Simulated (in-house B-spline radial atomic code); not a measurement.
The outermost shell (largest non-relativistic mean radius) with and without relativity; Dirac values are averaged over j. Computed with an all-electron radial atomic-structure program (B-spline basis): non-relativistic Hartree-Fock and Dirac-Hartree-Fock, averages of the configuration (point nuclei without relativity, finite nuclei with it).

```json
{"ion": "V", "configuration": "[Ar] 3d3 4s2", "outermost shell": "4s", "radius non-relativistic (bohr)": "3.6068", "radius Dirac (bohr)": "3.5785", "radius change (%)": "-0.78238", "level non-relativistic (eV)": "-6.325", "level Dirac (eV)": "-6.3832"}
{"ion": "Nb", "configuration": "[Kr] 4d4 5s1", "outermost shell": "5s", "radius non-relativistic (bohr)": "4.2068", "radius Dirac (bohr)": "4.0509", "radius change (%)": "-3.7068", "level non-relativistic (eV)": "-5.306", "level Dirac (eV)": "-5.5929"}
{"ion": "Ta", "configuration": "[Xe] 4f14 5d3 6s2", "outermost shell": "6s", "radius non-relativistic (bohr)": "3.9203", "radius Dirac (bohr)": "3.5307", "radius change (%)": "-9.9359", "level non-relativistic (eV)": "-5.979", "level Dirac (eV)": "-6.9118"}
{"ion": "Db", "configuration": "[Rn] 5f14 6d3 7s2", "outermost shell": "7s", "radius non-relativistic (bohr)": "4.2608", "radius Dirac (bohr)": "3.2784", "radius change (%)": "-23.057", "level non-relativistic (eV)": "-5.473", "level Dirac (eV)": "-8.0771"}
```

Run times: 8 timed runs behind this took 0.07 to 2.5 s of wall time each (median 0.95 s), on one thread (processor not recorded).
